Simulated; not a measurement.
The protactinium ion Pa69+, configuration [Ar] 3d4 (the NIST ground configuration).

Calculated with a radial shooting solver on a logarithmic mesh with Libxc functionals: Dirac Kohn-Sham, PBEsol, spin-unpolarised, spherical densities, finite nucleus; open shells fill j = l - 1/2 first; Fermi nuclear charge, rms radius 5.6995 fm.

Energy parts (eV):
part                       energy
total                  -601530.55
kinetic                 756942.68
electron-nucleus      -1421380.68
Hartree                  70059.89
exchange-correlation     -7152.45

Orbitals (lengths in bohr, moments of r in powers of bohr; <r^-3> diverges for s and p1/2; r(max) is where P^2 peaks):
| orbital | occ. | eigenvalue (eV) | <r> | <1/r> | <r^-3> | r(max) | small-component weight |
|---|---|---|---|---|---|---|---|
| 1s1/2 | 2 | -117930.7 | 0.01388 | 120.1 | - | 0.008292 | 1.24e-01 |
| 2s1/2 | 2 | -26146.40 | 0.05721 | 30.47 | - | 0.04927 | 2.94e-02 |
| 2p1/2 | 2 | -25454.50 | 0.04636 | 30.41 | - | 0.03523 | 2.95e-02 |
| 2p3/2 | 4 | -21791.92 | 0.05627 | 22.63 | 34390 | 0.04396 | 2.52e-02 |
| 3s1/2 | 2 | -9948.377 | 0.1434 | 11.66 | - | 0.1358 | 1.10e-02 |
| 3p1/2 | 2 | -9665.902 | 0.1340 | 11.57 | - | 0.1253 | 1.09e-02 |
| 3p3/2 | 4 | -8729.913 | 0.1496 | 9.477 | 9560 | 0.1413 | 9.77e-03 |
| 3d3/2 | 4 | -8328.539 | 0.1279 | 9.338 | 1726 | 0.1075 | 9.54e-03 |
| 3d5/2 | 0 | -8128.126 | 0.1325 | 8.911 | 1340 | 0.1118 | 9.25e-03 |

The highest occupied level is 3d3/2 at -8328.5 eV. Summed over all electrons, <r^2> = 0.2983 bohr^2, which gives a Langevin (diamagnetic) susceptibility term of -0.236 x 10^-6 cm^3/mol.

Timing: the calculation behind this took 0.09 s (wall time) on one thread of Arm Neoverse N1. The host was shared, so the time is rough.
